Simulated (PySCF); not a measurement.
**Telling isomers of C$_{5}$H$_{6}$N$_{2}$ apart by NMR**

Method: GIAO PBE0/pcSseg-1 shieldings, PBE0-D3(BJ)/def2-SVP geometry, spin–spin couplings from B3LYP/pcJ-1 (spin–dipole term left out of most H,H and C,H couplings), in PySCF 2.14 (one computed conformer, no relativistic terms, no solvent, equivalent nuclei averaged).

Referencing at the same level of theory: ¹H (31.27 ppm), ¹³C (184.41 ppm) vs TMS. Multiplet labels drop J under 1 Hz and among equivalent protons, and merge close values. Unscaled 3J(H,H) run several per cent high. Shifts are as computed. Against solution values, carbons near 30 ppm lie about +2 ppm off and those near 130 ppm about +5 ppm (rms about the fit 1.9 ppm; single classes can miss by 10 ppm). Of 1328 compounds with measured shifts, 309 miss one by over three times the rms of a fit or turn the order of signals round; such compounds aren't used in these exercises. Signals without a measured value on file couldn't be tested in this way; 1H shifts scatter by 0.2 ppm about their fit, and single ones miss by 0.5 ppm. OH and NH positions are gas-phase values without hydrogen bonding to other molecules.

(1) Tabulate the signals of `Nc1ccccn1`, `Nc1cccnc1` and their relative energies.

(2) What is the quickest way to tell Nc1ccccn1 from Nc1cccnc1?

Results:

(1) 
```tsv
SMILES	carbon types	δC	δH	E rel. (kcal/mol)
Nc1ccccn1	1×C 4×CH	161.3, 155.1, 143.0, 116.9, 108.6	8.18 (ddd, 1H), 7.41 (ddd, 1H), 6.47 (dd, 1H), 6.21 (dd, 1H), 3.82 (br s, 2H)	0.0
Nc1cccnc1	1×C 4×CH	146.2, 143.7, 139.6, 128.6, 122.0	8.11 (d, 1H), 8.08 (dd, 1H), 6.96 (dd, 1H), 6.73 (ddd, 1H), 3.01 (br s, 2H)	7.0
```

Energies are electronic energies at PBE0/pcSseg-1 on these geometries, without zero-point or thermal terms, each for the one conformer computed, which needn't be the lowest.

(2) Both give the same number of carbon signals, with the same numbers of each carbon type, so the positions decide. The first has an aromatic carbon bearing nitrogen (C) at 161.3 ppm, the second an aromatic carbon bearing nitrogen (C) at 146.2 ppm.

Wall times with 13 atoms in the input: PBE0/pcSseg-1 NMR shielding (2 runs), 12 to 13 s each; B3LYP/pcJ-1 indirect spin-spin coupling (2 runs), 38 to 42 s each. They ran on one thread (processor not recorded). This isn't a like-for-like benchmark.
